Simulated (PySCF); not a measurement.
## Working out the ionisation energy of Po²⁺

Po²⁺ [Xe] 4f14 5d10 6s2 6p2 (3P) → Po³⁺ [Xe] 4f14 5d10 6s2 6p1 (2P). Computed with PySCF 2.14 in aug-cc-pVDZ-PP with ECP60MDF, with a scalar-relativistic core potential. Frozen: 5s2 5p6 5d10. Energies in hartree (1 hartree = 27.21139 eV):

| part | Po²⁺ (lower) | Po³⁺ (upper) |
| --- | --- | --- |
| UHF | -235.812152 | -234.872573 |
| CCSD correlation | -0.038612 | -0.030979 |
| (T) | -0.000281 | -0.000153 |

Question: What does Hartree-Fock give?

Answer: (-234.872573) − (-235.812152) = 0.939579 hartree = 25.567 eV.

Question: What do CCSD and CCSD(T) give?

Answer: The CCSD correlation energies differ by 0.007633 hartree = 0.208 eV and the triples by 0.000128 hartree = 0.003 eV, so CCSD gives 25.775 eV and CCSD(T) 25.778 eV.

Reference: 27.3 ± 0.7 eV (semi-empirical (NIST evaluation); NIST Atomic Spectra Database, ionization energies), between the lowest levels; spin-orbit coupling is absent from the calculation.

A double-zeta basis recovers only part of the correlation energy.

What remains against the reference includes basis incompleteness, the frozen core and higher excitations.
